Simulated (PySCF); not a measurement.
**Which is lower?**

The two ends of one reaction step of CH₄BFO, closed shell (PBE0-D4/def2-TZVP).

A:

```
atom    x (Å)    y (Å)    z (Å)
  B1   0.0657  -0.2365  -0.5058
  F2   1.0718  -0.9285  -1.0637
  O3  -1.0434  -0.0184  -1.2495
  H4  -0.9825  -0.3997  -2.1307
  C5   0.2000   0.2873   0.9556
  H6  -0.6859   0.8268   1.2890
  H7   1.0669   0.9492   1.0421
  H8   0.3834  -0.5450   1.6414
```

B:

B1  (-0.106, 0.085, 0.046)
F2  (0.533, -1.542, -3.338)
O3  (-0.078, -0.379, -1.066)
H4  (0.299, -1.123, -2.534)
C5  (-0.150, 0.674, 1.450)
H6  (-1.077, 1.231, 1.597)
H7  (0.692, 1.351, 1.605)
H8  (-0.100, -0.120, 2.197)
(Å)

Computed with PySCF 2.14 with density fitting (its default auxiliary sets; JK sets also for MP2 and CCSD(T)) (basis: def2-TZVPP); correlated methods freeze the cores. B3LYP uses VWN-RPA correlation.

Question: Which structure is lower at CCSD(T), and by how much? (Judge from chemistry; the value comes from the calculation.)

Answer: The calculation gives: A, by 151.4 kJ/mol (electronic energy, against the other). By their contacts, A is CH₄BFO ([CH3][B]([OH])[F]) and B is a complex of CH₃BO ([CH3][B][O]) + HF.

All methods give the same order:

```csv
method,E(B) − E(A) (kJ/mol)
SPW92,171.5
PBE-D4,146.1
r2SCAN-D4,161.7
PBE0-D4,160.2
B3LYP-D4,146.7
BHLYP-D4,163.5
wB97M-V,156.8
HF,167.9
MP2,145.2
CCSD,155.9
CCSD(T),151.4
```

No T1 diagnostic of these runs exceeds 0.014.

Labels in which every atom is bracketed show which atoms are joined, not bond orders.

For scale, one of the runs: CCSD(T)/def2-TZVPP, 180 basis functions, launched by `OMP_NUM_THREADS=4 python run.py`. Hardware: 4 CPU threads of an Arm Neoverse V2, shared host. Wall time 4 min; peak host memory 2 GiB.
